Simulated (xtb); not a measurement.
xtb input (GFN-FF):

```bash
xtb mol.xyz --gfnff --opt tight --chrg 0 --uhf 0
```
mol.xyz:
```
4

Cl    -0.61573836     2.03551821     0.05067429
Ga     0.00000000     0.00000000     0.00000000
Cl    -1.45548450    -1.55092239    -0.03522251
Cl     2.07122286    -0.48459582    -0.01545179
```

Output:

```
           -------------------------------------------------
          |                Calculation Setup                |
           -------------------------------------------------

          ==================== Thresholds ====================
          CN  :   150.00000
          rep :   500.00000
          disp:  2500.00000
          HB1 :   250.00000
          HB2 :   450.00000

          Pauling EN used:
          Z :17  EN :  3.16
          Z :31  EN :  1.81
          electric field strengths (au): 0.000

           -------------------------------------------------
          |           Force Field Initialization            |
           -------------------------------------------------

          distances ...
          ----------------------------------------
          generating topology and atomic info file ...
          pair mat ...
          computing topology distances matrix with Floyd-Warshall algo ...
          making topology EEQ charges ...
          #fragments for EEQ constrain: 1
          ----------------------------------------
          generating topology and atomic info file ...
          pair mat ...
          computing topology distances matrix with Floyd-Warshall algo ...
          making topology EEQ charges ...
          #fragments for EEQ constrain: 1
          rings ...
          # BATM   0
          # H in HB   0
          doing iterative Hueckel for 3 subsystem(s) ...

  atom   neighbors  erfCN metchar sp-hybrid imet pi  qest     coordinates
    1  Cl      1    0.97   0.00         0    0    0  -0.034   -1.163577    3.846572    0.095761
    2  Ga      3    2.78   0.01         2    1    0   0.101    0.000000    0.000000    0.000000
    3  Cl      1    0.97   0.00         0    0    0  -0.034   -2.750467   -2.930819   -0.066561
    4  Cl      1    0.97   0.00         0    0    0  -0.034    3.914044   -0.915753   -0.029200

          #atoms :   4
          #bonds :   3
          #angl  :   3
          #tors  :   0
          #nmol  :   1
          #optfrag :   1
           -------------------------------------------------
          |                   G F N - F F                   |
          |          A general generic force-field          |
          |                  Version 1.0.3                  |
           -------------------------------------------------
          Number of HB bonds (bound hydrogen)     0
          Number of HB bonds (unbound hydrogen)   0
          Number of XB bonds                      0

 E+G (total)                   0 d,  0 h,  0 min,  0.000 sec
[...]
   gradient norm :     0.0000000 Eh/α   predicted    -0.1158909E-09 ( -33.10%)
   displ. norm   :     0.0000002 α      lambda        0.1747942E-08
   maximum displ.:     0.0000002 α      in ANC's #4, #2, #6, ...

   *** GEOMETRY OPTIMIZATION CONVERGED AFTER 5 ITERATIONS ***

------------------------------------------------------------------------
 total energy gain   :        -0.0003110 Eh       -0.1952 kcal/mol
 total RMSD          :         0.0385772 a0        0.0204 Å
 total power (kW/mol):        -0.1633036 (step)-1202.6860 (real)
------------------------------------------------------------------------

 ANCopt (total)                0 d,  0 h,  0 min,  0.001 sec
 optimizer setup                ...        0 min,  0.000 sec (  9.732%)
 model hessian                  ...        0 min,  0.000 sec ( 12.430%)
 ANC generation                 ...        0 min,  0.000 sec ( 11.090%)
 coordinate transformation      ...        0 min,  0.000 sec (  2.463%)
 single point calculation       ...        0 min,  0.000 sec ( 15.976%)
 optimization log               ...        0 min,  0.000 sec ( 11.903%)
 hessian update                 ...        0 min,  0.000 sec (  1.026%)
 rational function              ...        0 min,  0.000 sec ( 15.978%)

================
 final structure:
================
4
 xtb: 6.7.1
Cl          -0.62256153191577        2.05807436057895        0.05123582607560
Ga          -0.00000000003401       -0.00000000001548        0.00000000013182
Cl          -1.47161313012466       -1.56810859549088       -0.03561282051033
Cl           2.09417466207445       -0.48996576507259       -0.01562301569708

 Bond Distances (Angstroems)
 ---------------------------
Cl1-Ga2=2.1508       Ga2-Cl1=2.1508       Ga2-Cl3=2.1508       Ga2-Cl4=2.1508       Cl3-Ga2=2.1508       Cl4-Ga2=2.1508
 Ga Cl Rav=2.1508 sigma=0.0000  Rmin=2.1508  Rmax=2.1508     3

 selected bond angles (degree)
 --------------------
Cl3-Ga2-Cl1=120.00             Cl4-Ga2-Cl1=120.00             Cl4-Ga2-Cl3=120.00

 selected dihedral angles (degree)
 ---------------------------------

           -------------------------------------------------
          |                Final Singlepoint                |
           -------------------------------------------------
         :::::::::::::::::::::::::::::::::::::::::::::::::::::
         ::                     SUMMARY                     ::
         :::::::::::::::::::::::::::::::::::::::::::::::::::::
         :: total energy              -0.170671682297 Eh    ::
         :: gradient norm              0.000000020977 Eh/a0 ::
         ::.................................................::
         :: bond energy               -0.177626192372 Eh    ::
         :: angle energy               0.000000000000 Eh    ::
         :: torsion energy             0.000000000000 Eh    ::
         :: repulsion energy           0.014472847988 Eh    ::
         :: electrostat energy        -0.004922206311 Eh    ::
         :: dispersion energy         -0.002596131602 Eh    ::
         :: HB energy                  0.000000000000 Eh    ::
         :: XB energy                  0.000000000000 Eh    ::
         :: bonded atm energy          0.000000000000 Eh    ::
         :: external energy            0.000000000000 Eh    ::
         :: add. restraining           0.000000000000 Eh    ::
         :: total charge              -0.000000000000 e     ::
         :::::::::::::::::::::::::::::::::::::::::::::::::::::

           -------------------------------------------------
          |                Property Printout                |
           -------------------------------------------------

molecular dipole:
                 x           y           z       tot (Debye)
 q only:       -0.000      -0.000       0.000       0.000
           -------------------------------------------------
          |                Geometry Summary                 |
           -------------------------------------------------

      molecular mass/u    :      176.0818788
   center of mass at/Å    :       -0.0000000      -0.0000000      -0.0000000
  moments of inertia/u·Å² :        0.2460015E+03   0.2460015E+03   0.4920030E+03
rotational constants/cm⁻¹ :        0.6852654E-01   0.6852654E-01   0.3426327E-01

 * 3 selected distances

     #   Z          #   Z                                           value/Å
     1  17 Cl       2  31 Ga                                      2.1507856 (min)
     2  31 Ga       3  17 Cl                                      2.1507856
     2  31 Ga       4  17 Cl                                      2.1507856 (max)

 * 1 distinct bonds (by element types)

   Z      Z             #   av. dist./Å        max./Å        min./Å
  17 Cl  31 Ga          3     2.1507856     2.1507856     2.1507856

optimized geometry written to: xtbopt.xyz

           -------------------------------------------------
          | TOTAL ENERGY               -0.170671682297 Eh   |
          | GRADIENT NORM               0.000000020977 Eh/α |
           -------------------------------------------------
########################################################################
[WARNING] Runtime exception occurred
-1- gfnff_setup: Could not read topology file.
########################################################################

------------------------------------------------------------------------
------------------------------------------------------------------------
 total:
 SCF:
Note: The following floating-point exceptions are signalling: IEEE_UNDERFLOW_FLAG IEEE_DENORMAL
normal termination of xtb
 ANC optimizer:
```
